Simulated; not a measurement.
Bk XLVIII, configuration [Kr] 4d10 4f4. Method: scalar-relativistic Kohn-Sham, PBEsol, spin-polarised, spherical densities, finite nucleus; open shells are filled with parallel spins first (spin-orbit coupling, left out, can overturn this in heavy ions); Fermi nuclear charge, rms radius 5.82 fm (estimated from 0.836 A^(1/3) + 0.57 fm); computed with a radial shooting solver on a logarithmic mesh with Libxc functionals.

Radial electron density D(r) = 4 pi r^2 rho(r):

```
   r/bohr * D(r) (the largest magnitude, 190, reaches the edge; | marks zero)
 0.001624 |              *
 0.002097 |                  *
 0.002688 |                        *
 0.003472 |                             *
 0.004485 |                                   *
 0.005793 |                                       *
 0.007423 |                                        *
 0.009589 |                                       *
  0.01239 |                                     *
    0.016 |                                   *
   0.0205 |                                      *
  0.02649 |                                              *
  0.03421 |                                                      *
   0.0442 |                                                      *
  0.05664 |                                               *
  0.07316 |                                            *
   0.0945 |                                                  *
   0.1221 |                                                  *
   0.1564 |                                   *
   0.2021 |                         *
    0.261 |                             *
   0.3372 |                      *
   0.4321 |        *
   0.5582 |*
    0.721 *
   0.9314 *
```

D(r) has 4 maxima, at r = 0.00766, 0.0392, 0.108, 0.270 bohr, and minima at 0.0159, 0.0697, 0.202 bohr, inside which lie 1.82, 10.85, 29.66 electrons.

Cost: the run behind this took 0.24 s of wall time on one thread (processor not recorded).
